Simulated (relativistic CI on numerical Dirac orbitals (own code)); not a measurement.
**What each ingredient does to the levels of Og15+**

Base calculation: Dirac-Coulomb-Breit CI, orbitals from a KLI potential per configuration, QED by a radiative potential, unscaled Slater integrals.

CI space (outside the closed core [Xe] 4f14 5d10): 5f¹⁴6s²6p⁶6d³, 5f¹⁴6s²6p⁶6d²7s, 5f¹⁴6s²6p⁶6d²6f, 5f¹⁴6s²6p⁵6d⁴, 5f¹⁴6s²6p⁶6d²7p, 5f¹⁴6s²6p⁶6d²5g, 5f¹⁴6s²6p⁶6d7s7p, 5f¹⁴6s²6p⁶6d6f7s, 5f¹⁴6s²6p⁶6d²6g, 5f¹⁴6s²6p⁵6d³6f, 5f¹⁴6s²6p⁶6d5g7p, 5f¹⁴6s²6p⁶6d²7d, 5f¹⁴6s²6p⁶6d5g6f, 5f¹⁴6s²6p⁶6d²8s, 5f¹⁴6s6p⁶6d⁴, 5f¹³6s²6p⁶6d³5g, 5f¹⁴6s²6p⁵6d³7s, 5f¹³6s²6p⁶6d⁴, 5f¹⁴6s²6p⁶6d²8p, 5f¹⁴6s²6p⁶6d²7f, 5f¹⁴6s²6p⁶6d6g7p, 5f¹⁴6s²6p⁶6d6f6g, 5f¹⁴6s²6p⁶6d²9s, 5f¹⁴6s²6p⁵6d³8s, 5f¹⁴6s²6p⁶6d7s², 5f¹⁴6s²6p⁶6f7s², 5f¹⁴6s²6p⁶7s²7p, 5f¹⁴6s²6p⁶5g7s², 5f¹⁴6s²6p⁶6g7s², 5f¹⁴6s²6p⁶6d5g², 5f¹⁴6s²6p⁶5g²7s, 5f¹⁴6s²6p⁶5g²6f, 5f¹⁴6s²6p⁶5g²7p, 5f¹⁴6s²6p⁶5g³, 5f¹⁴6s²6p⁶5g²6g, 5f¹⁴6s²6p⁶6d6f², 5f¹⁴6s²6p⁶6f²7s, 5f¹⁴6s²6p⁶6f³, 5f¹⁴6s²6p⁶6f²7p, 5f¹⁴6s²6p⁶5g6f², 5f¹⁴6s²6p⁶6f²6g, 5f¹⁴6s²6p⁶6d5g7s, 5f¹⁴6s²6p⁶5g6f7s, 5f¹⁴6s²6p⁶5g7s7p, 5f¹⁴6s²6p⁶5g6g7s, 5f¹⁴6s²6p⁶6d7p², 5f¹⁴6s²6p⁶7s7p², 5f¹⁴6s²6p⁶6f7p², 5f¹⁴6s²6p⁶7p³, 5f¹⁴6s²6p⁶5g7p², 5f¹⁴6s²6p⁶6g7p², 5f¹⁴6s²6p⁶6d6f7p, 5f¹⁴6s²6p⁶6f7s7p, 5f¹⁴6s²6p⁶5g6f7p, 5f¹⁴6s²6p⁶6f6g7p, 5f¹⁴6s²6p⁶6d6g², 5f¹⁴6s²6p⁶6g²7s, 5f¹⁴6s²6p⁶6f6g², 5f¹⁴6s²6p⁶6g²7p, 5f¹⁴6s²6p⁶5g6g², 5f¹⁴6s²6p⁶6g³, 5f¹⁴6s6p⁶6d²7s², 5f¹⁴6s6p⁶6d6f7s², 5f¹⁴6s6p⁶6d7s²7p, 5f¹⁴6s6p⁶6d5g7s², 5f¹⁴6s6p⁶6d6g7s². Double excitations out of closed p, d and f shells are left out; levels of such configurations are missing from the list, as are those of other unlisted configurations, and high levels can miss mixing partners. These lack a partner that the ground configuration has and come out too high: 5f¹⁴6s²6p⁵6d³6f, 5f¹⁴6s²6p⁶6d²7d, 5f¹⁴6s²6p⁶6d²8s, 5f¹³6s²6p⁶6d³5g, 5f¹⁴6s²6p⁵6d³7s.

Variants: (1) QED terms removed. Shifts of the energy above 5f¹⁴6s²6p⁶6d³ ⁴F3/2, in cm⁻¹, for the lowest level and the first level of each name with at least 55 % of one term (blank where a level changes its place among those of its configuration and J or its character, or is not in the variant):

| Level | Base | Δ(1) |
| --- | --- | --- |
| 5f¹⁴6s²6p⁶6d³ ⁴F3/2 | 0 | 0 |
| 5f¹⁴6s²6p⁶6d³ ⁴F5/2 | 62159 | -115 |
| 5f¹⁴6s²6p⁶6d³ ⁴P1/2 | 76184 | -118 |
| 5f¹⁴6s²6p⁶6d³ ⁴F7/2 | 136280 | -231 |
| 5f¹⁴6s²6p⁶6d³ ²P1/2 | 150461 | -245 |
| 5f¹⁴6s²6p⁶6d³ ²H11/2 | 154512 | -231 |
| 5f¹⁴6s²6p⁶6d³ ²F7/2 | 165217 | -233 |
| 5f¹⁴6s²6p⁶6d³ ²D3/2 | 190288 | -246 |
| 5f¹⁴6s²6p⁶6d²7s ⁴F3/2 | 307061 | -1949 |
| 5f¹⁴6s²6p⁶6d²7s ⁴P1/2 | 338816 | -1934 |
| 5f¹⁴6s²6p⁶6d²7s ⁴F7/2 | 377940 | -2075 |
| 5f¹⁴6s²6p⁶6d²7s ⁴P3/2 | 391331 | -2083 |
| 5f¹⁴6s²6p⁶6d²7s ²G9/2 | 396499 | -2067 |
| 5f¹⁴6s²6p⁶6d²7s ²G7/2 | 405021 | -2019 |

At this charge energies of transitions that change n are usually good to better than 1 %, and those within a shell (Δn = 0) to a few per cent. Terms inside the open d or f shell come out 10 to 20 % too wide with unscaled integrals. Levels and lines within the n = 5 or 6 shells can be off by up to 10 % or somewhat more, and those that change n by about 2 %, since core polarisation is missing.

Ionisation energy from the two ground configurations alone: base 272.075 eV.

LS names give the leading component of a level, which can be under half, so a name can repeat, a term be missing and a line seem to break the LS rules.

Of two timed runs behind this, the shorter needed 20 s of wall time and the longer 22 s, on one thread of Arm Neoverse V2. The hosts were shared with other jobs.
